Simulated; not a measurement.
Question: Name a neutral molecule of C, O, S, Si and H with HOMO–LUMO gap (ωB97M-V/def2-TZVPP) between 10.85 and 11.15 eV and LUMO energy (B3LYP/def2-TZVPP) between -0.40 and -0.10 eV (PBE0-D4/def2-TZVP geometry).

Answer: `OC([SiH3])S` (11.15 eV, -0.30 eV); `OCS[SiH3]` (11.13 eV, -0.32 eV); `[SiH3]OCCS` (11.04 eV, -0.15 eV); `C=C1O[Si]1(C)S` (10.94 eV, -0.24 eV); `[SiH3]OCS[SiH3]` (10.98 eV, -0.31 eV); `[SiH3]OC[SiH2]S` (11.13 eV, -0.33 eV). Other molecules can fit too; these were computed, each in one conformer that needn't be the lowest.

B3LYP here is the variant with VWN-RPA as its local correlation; programs differ in this.

Wall-clock times of runs on species here: PBE0-D4/def2-TZVP vibrational analysis (5 runs), 2.4 to 4.9 min each. They ran on 2 to 4 threads of Arm Neoverse V1 (where recorded). Some shared hosts; development build.
